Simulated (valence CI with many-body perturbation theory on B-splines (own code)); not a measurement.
# Which ion has this spectrum?

A relativistic CI+MBPT calculation for an atom or ion with 81 electrons gives these levels (cm⁻¹):

```csv
J,Parity,E,g
9/2,odd,0.0,0.82
3/2,odd,30400,0.81
5/2,odd,51218,0.81
11/2,odd,95821,0.98
9/2,odd,112235,0.99
5/2,odd,123110,1.00
3/2,odd,123853,1.25
13/2,odd,124774,1.00
7/2,odd,125829,0.98
7/2,odd,139297,1.07
15/2,odd,140031,1.01
5/2,odd,147454,1.09
1/2,odd,148247,0.22
3/2,odd,148361,1.05
```

The energies are calculated, and their last digits are not significant.

(1) Which is it?
A. Mc34+
B. Ts36+
C. Lv35+
D. Og37+

Results:

(1) D. Og37+, ground level (5f5/2^3) J=9/2.

Timing: the calculation behind this needed 1.9 min of wall time on one thread of Intel Xeon at 2.3 GHz. The host was shared, so the time is rough.
